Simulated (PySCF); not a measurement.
Isomers of C5H12N2, mass 100.100 u with the commonest isotopes. Method used: PBE0/def2-SVPD in PySCF (dipole) on a GFN2-xTB geometry, gas phase. One conformer each, none proved a minimum here; rigid rotors.

Task: Order these by out-of-plane moment Σ m c² = (Ia + Ib − Ic)/2, largest first.
A. `[CH3:1][CH2:2][NH:3][NH:4][CH:5]1[CH2:6][CH2:7]1` with C1–C2–N3–N4 68°, C2–N3–N4–C5 -159°, N3–N4–C5–C6 -88°
B. `[CH3:1][C@@:2]1([NH2:3])[CH2:4][CH2:5][NH:6][CH2:7]1` with C1–C2–N3–H -63° and 56°, C1–C2–C4–C5 122°, C2–C4–C5–N6 -26°, C4–C5–N6–C7 39°, C5–N6–C7–C2 -37°
C. `[CH3:1]/[N:2]=[CH:3]\[C@@H:4]([CH3:5])[NH:6][CH3:7]` with N2–C3–C4–C5 88°, C3–C4–N6–C7 73°
D. `[CH3:1][N:2]1[CH2:3][CH2:4][CH2:5][N:6]1[CH3:7]` with C1–N2–C3–C4 96°, N2–C3–C4–C5 7°, C3–C4–C5–N6 13°, C4–C5–N6–C7 92°
E. `[CH3:1][CH2:2][N:3]([NH2:4])[CH:5]1[CH2:6][CH2:7]1` with C1–C2–N3–N4 163°, C2–N3–N4–H 78° and -163°, C2–N3–C5–C6 94°

Result: B (56.56 u·Å²), D (46.46 u·Å²), C (28.27 u·Å²), A (18.02 u·Å²), E (15.28 u·Å²).

Task: Order these by radius of gyration √(Σ m r²/M), largest first.
A. `[CH3:1][N:2]1[CH2:3][CH2:4][CH2:5][N:6]1[CH3:7]` with C1–N2–C3–C4 96°, N2–C3–C4–C5 7°, C3–C4–C5–N6 13°, C4–C5–N6–C7 92° (1,2-dimethylpyrazolidine)
B. `[CH3:1][CH2:2][NH:3][NH:4][CH:5]1[CH2:6][CH2:7]1` with C1–C2–N3–N4 68°, C2–N3–N4–C5 -159°, N3–N4–C5–C6 -88°
C. `[NH2:1][CH2:2][C@@H:3]([NH2:4])[CH:5]1[CH2:6][CH2:7]1` with H–N1–C2–C3 -54° and 63°, N1–C2–C3–N4 57°, C2–C3–N4–H 64° and -178°, C2–C3–C5–C6 157°
D. `[CH3:1][CH2:2][N:3]([NH2:4])[CH:5]1[CH2:6][CH2:7]1` with C1–C2–N3–N4 163°, C2–N3–N4–H 78° and -163°, C2–N3–C5–C6 94°
E. `[CH3:1][C@@:2]1([NH2:3])[CH2:4][CH2:5][NH:6][CH2:7]1` with C1–C2–N3–H -63° and 56°, C1–C2–C4–C5 122°, C2–C4–C5–N6 -26°, C4–C5–N6–C7 39°, C5–N6–C7–C2 -37°

Result: B (2.144 Å), C (2.002 Å), D (1.861 Å), E (1.713 Å), A (1.670 Å).

Task: Order these by dipole moment, smallest first.
A. `[CH3:1][CH2:2][NH:3][NH:4][CH:5]1[CH2:6][CH2:7]1` with C1–C2–N3–N4 68°, C2–N3–N4–C5 -159°, N3–N4–C5–C6 -88°
B. `[CH3:1][N:2]1[CH2:3][CH2:4][CH2:5][N:6]1[CH3:7]` with C1–N2–C3–C4 96°, N2–C3–C4–C5 7°, C3–C4–C5–N6 13°, C4–C5–N6–C7 92° (1,2-dimethylpyrazolidine)
C. `[NH2:1][CH2:2][C@@H:3]([NH2:4])[CH:5]1[CH2:6][CH2:7]1` with H–N1–C2–C3 -54° and 63°, N1–C2–C3–N4 57°, C2–C3–N4–H 64° and -178°, C2–C3–C5–C6 157°
D. `[CH3:1]/[N:2]=[CH:3]\[C@@H:4]([CH3:5])[NH:6][CH3:7]` with N2–C3–C4–C5 88°, C3–C4–N6–C7 73°

Result: B (1.35 D), A (1.57 D), C (2.27 D), D (2.66 D).

```tsv
SMILES	point group	Ia (u·Å²)	Ib (u·Å²)	Ic (u·Å²)	κ	μa (D)	μb (D)	μc (D)
CCNNC1CC1	C1	66.89	411.15	442.00	-0.97	0.47	1.11	1.01
CN1CCCN1C	near C2	151.71	173.97	232.76	0.27	0.07	1.35	0.03
CCN(N)C1CC1	C1	143.20	218.81	331.45	-0.22	1.07	0.31	1.07
NC[C@@H](N)C1CC1	C1	100.24	318.87	383.49	-0.86	2.12	0.80	0.02
C[C@@]1(N)CCNC1	C1	125.90	224.54	237.32	-0.87	1.60	0.19	1.56
C/N=C\[C@@H](C)NC	C1	131.94	294.12	369.53	-0.72	1.20	1.05	2.13
```

Time and hardware: 6 timed runs behind this (TDDFT PBE0/def2-SVPD; inputs of 19 atoms) took 47 s to 2.2 min of wall time each (median 67 s), on one thread of various Arm Neoverse and Intel Xeon processors (where recorded). Some hosts were shared with other jobs, which can slow a run.
